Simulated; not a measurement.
Reactions of `O[SiH]`.

Calculated with an electronic-structure code (gas phase, PBE0-D4/def2-TZVP geometries, no zero-point term in ΔE). CCSD(T)/CBS is the MP2 limit (def2-TZVPP, def2-QZVPP) plus CCSD(T) − MP2 in def2-TZVPP, frozen cores. Small cases extrapolate CCSD(T) itself. Open shells (•) are unrestricted, without spin–orbit coupling. Spin–orbit coupling would lower the free atoms: a little for O, Si. def2 core potentials past Kr. For Zr outer-core shells are correlated without core-valence functions, so the limit isn't a true one: a few kJ/mol of doubt a bond, and 10 to 20 or more in all where bonds break to atoms. One conformer a species, not always the lowest.

Task: Order these by ΔE at CCSD(T)/CBS, lowest first. (Best estimate.)
A. `O[SiH]` + `O[SiH3]` → `[SiH]O[SiH3]` + H₂O
B. `O[SiH]` → `[OH]`• + `[SiH]`•
C. `O[SiH]` + HCl → `[SiH]Cl` + H₂O
D. `O[SiH]` + `C[O][Zr]([CH3])([Cl])[Cl]` → `[SiH]Cl` + `C[O][Zr]([CH3])([OH])[Cl]`
E. `O[SiH]` → 2 H• + O• + Si•
F. `O[SiH]` + NH₃ → `N[SiH]` + H₂O

Result: A (-12.0 kJ/mol), C (+1.3 kJ/mol), F (+11.6 kJ/mol), D (+39.7 kJ/mol), B (+521.5 kJ/mol), E (+1279.2 kJ/mol).

Largest T1 diagnostic: 0.034, for `[SiH]`•, so its coupled-cluster energy is less sure.

Extrapolated directly: `O[SiH]` + NH₃ → `N[SiH]` + H₂O; `O[SiH]` + HCl → `[SiH]Cl` + H₂O; `O[SiH]` → 2 H• + O• + Si•; `O[SiH]` → `[OH]`• + `[SiH]`•.

Wall-clock times of runs on species here (2 to 13 atoms): PBE0-D4/def2-TZVPP single point (12 runs), 0.2 to 9 s each on 2 to 4 threads, plus one NVIDIA H100 GPU for one of the runs; CCSD(T)/def2-QZVPP single point (8 runs), 0.95 to 30 s each on 2 to 4 threads. They ran on AMD EPYC 7R13 or Arm Neoverse V2 (where recorded). Some hosts and some GPUs were shared, and the program was a development build.
